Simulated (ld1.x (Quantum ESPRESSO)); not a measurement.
**Scattering properties, ultrasoft potential for caesium (Cs)**

ld1.x (Quantum ESPRESSO) 7.5 input, shortened:

```
&input
   title='Cs', zed=55., rel=1, dft='BLYP', iswitch=3,
   config='[Xe] 5d0 6s0.75 6p0.25'
 /
 &inputp
   pseudotype=3, tm=.true., lloc=-1, rcloc=3.35,
   nlcc=.false.,
   which_augfun='PSQ', rmatch_augfun_nc=.true.
 /
6
5S  1  0   2.00   0.00  2.25  2.45  0.0
6S  2  0   0.75   0.00  2.25  2.45  0.0
5P  2  1   6.00   0.00  3.45  4.45  0.0
6P  3  1   0.25   0.00  3.45  4.45  0.0
5D  3  2   0.00   0.00  0.65  0.90  0.0
5D  3  2   0.00   0.45  0.65  0.90  0.0
 &test
   configts(1)='5s2 5p6 5d0 6s0.75 6p0.25'
 /
```

The phase is arctan(r·u′/u) with u = r·R(r), unwrapped; energies in Ry, scanned from -4 to 5 Ry. A pole is an energy at which the radial function vanishes at the test radius. The pseudo phase is shifted by a multiple of π to meet the all-electron one at the reference energy, and phase errors are pseudo minus all-electron; the curves can meet again beyond the range given. Levels narrower than the energy grid can be missing from the lists of poles.

Q: For each channel, where are the poles, and over which energies does the pseudopotential scatter like the atom?

A:

```csv
channel,radius (bohr),reference energy (Ry),"poles, all-electron","poles, pseudo",unbroken range about the reference energy with phases within 0.05 rad,phase error 1 Ry above the reference energy (rad)
s,4.83,-0.16,"0.49, 3.18","0.49, 3.09",below 1.6,-0.000
p,4.83,-0.06,"-0.98, 1.01, 3.86","-0.98, -0.32, 0.22",-0.1 to 0.0,-0.543
d,4.83,-0.04,"0.24, 2.06","0.24, 2.07",below 1.1,-0.007
```

The ghost test of this file was not conclusive. Its overlap operator is not positive definite in a basis up to 400 Ry (lowest eigenvalue p -4.63), so the file is unfit for use: the generalised eigenproblem breaks down once the basis is large enough, and its test numbers describe a broken file. The 5d radius (0.90 bohr) lies inside the outermost node of the all-electron wave (1.06 bohr), which a nodeless pseudo-wave cannot match soundly.

Phases in the p channel:

```tsv
E (Ry)	all-electron	pseudo
-4.00	1.464	4.608
-3.52	1.456	4.601
-3.04	1.447	4.593
-2.56	1.435	4.583
-2.08	1.417	4.571
-1.60	1.389	4.552
-1.12	1.298	4.493
-0.64	-1.830	1.430
-0.16	-2.099	-2.163
0.32	-4.144	-4.850
0.80	-4.646	-5.131
1.28	-4.777	-5.739
1.76	-4.921	-7.112
2.24	-5.887	-7.541
2.72	-7.616	-7.678
3.20	-7.774	-7.745
3.68	-7.837	-7.784
4.16	-7.882	-7.812
4.64	-7.931	-7.833
```

Time and hardware: the run behind this took 2.5 s on one thread (processor not recorded).
